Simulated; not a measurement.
Reaction (ligand exchange at the Si–S bond): `O[SiH2]S[Si](F)(Cl)Cl` + `CN[SiH2]F` → `CN([SiH2]O)[SiH2]F` + `F[Si](S)(Cl)Cl`

Isolated molecules relaxed with PBE0-D4/def2-TZVP; ΔE leaves out vibrations. CBS: MP2 limit from def2 TZ/QZ plus the TZ coupled-cluster correction, frozen cores. This one scheme is used for every species. Functionals use def2-TZVPP. One conformer a species, not always the lowest.

```json
{"level": "PBE0-D4", "ΔE (kJ/mol)": "14.1"}
{"level": "ωB97M-V", "ΔE (kJ/mol)": "6.8"}
```

Q: What does CCSD(T)/CBS give? (Estimate.)

A: The calculation gave: +5.1 kJ/mol. The listed levels differ from it by 9.0, 1.7 kJ/mol.

Largest T1 diagnostic among the species: 0.012.

CCSD(T)/CBS has its own doubt, a few kJ/mol and more with outer-core shells, so smaller differences from it don't rank the levels.

Wall times of runs on species here: PBE0-D4/def2-TZVP vibrational analysis (2 runs), 2.9 to 3.2 min each. They ran on 2 threads of AMD EPYC 7R13 (where recorded), plus one NVIDIA H100 GPU for one of the runs. Some shared hosts and GPUs; development build.
